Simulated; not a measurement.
Reactions of BH4InTe, SMILES `[InH2][BH][TeH]`.

Isolated molecules relaxed with PBE0-D4/def2-TZVP; ΔE leaves out vibrations. CCSD(T)/CBS adds triple-zeta CCSD(T) − MP2 to the extrapolated MP2 energy (def2 sets, frozen cores). This one scheme is used for every species, atoms too. DFT in def2-TZVPP. Open shells (•) are unrestricted, without spin–orbit coupling. Spin–orbit coupling would lower the free atoms: a little for B; strongly for In, Te. def2 core potentials past Kr. For As, Br, Ge, In, Se, Te outer-core shells are correlated without core-valence functions, so the limit isn't a true one: a few kJ/mol of doubt a bond, and 10 to 20 or more in all where bonds break to atoms. Scalar relativity is left out up to krypton. Each species was taken in one conformer, which may not be the lowest. Close contacts that the SMILES don't draw, and that count in the energies: In···Se 2.97 Å in `C[Se][GeH2][BH][InH2]`; In···N 2.39 Å in `N[SiH2][NH][InH2]`.

| reaction | CCSD(T)/CBS(def2) (kJ/mol) |
| --- | --- |
| `[InH2][BH][TeH]` + `[SiH3]N[SiH3]` → `[SiH3][N]([SiH3])[InH2]` + `B[TeH]` | ? |
| `[InH2][BH][TeH]` + HBr → `[Br][InH2]` + `B[TeH]` | -143 |
| `[InH2][BH][TeH]` + CH₄ → `C[BH][InH2]` + H₂Te | 105 |
| `[InH2][BH][TeH]` → B• + 4 H• + In• + Te• | 1667 |
| `[InH2][BH][TeH]` + `[AsH3]` → `[AsH2][InH2]` + `B[TeH]` | -69 |
| `[InH2][BH][TeH]` + CH₃NH₂ → `NCB[TeH]` + `[InH3]` | ? |
| `[InH2][BH][TeH]` + HCl → `ClB[TeH]` + `[InH3]` | -66 |
| `[InH2][BH][TeH]` + H₂O → `OB[TeH]` + `[InH3]` | -96 |
| `[InH2][BH][TeH]` + `C[Se][GeH3]` → `C[Se][GeH2][BH][InH2]` + H₂Te | 53 |
| `[InH2][BH][TeH]` + `N[SiH2]N` → `N[SiH2][NH][InH2]` + `B[TeH]` | ? |

Task: Fill in the missing values. (An estimate is asked.)

Result: The calculation gave: `[InH2][BH][TeH]` + `[SiH3]N[SiH3]` → `[SiH3][N]([SiH3])[InH2]` + `B[TeH]`: -42.5 kJ/mol; `[InH2][BH][TeH]` + CH₃NH₂ → `NCB[TeH]` + `[InH3]`: +16.1 kJ/mol; `[InH2][BH][TeH]` + `N[SiH2]N` → `N[SiH2][NH][InH2]` + `B[TeH]`: -55.5 kJ/mol.

Largest T1 diagnostic: 0.016, for `[InH2][BH][TeH]`.

Wall times of runs on species here (2 to 13 atoms): PBE0-D4/def2-TZVPP single point (22 runs), 0.2 to 10 s each on 2 to 4 threads, plus one NVIDIA H100 GPU for one of the runs; PBE0-D4/def2-TZVP vibrational analysis (21 runs), 0.8 s to 4.5 min each on 2 to 4 threads, plus one NVIDIA H100 GPU for one of the runs. They ran on various AMD EPYC, Arm Neoverse and Intel Xeon processors (where recorded). Some hosts and some GPUs were shared, so the times are rough. The program was a development build.
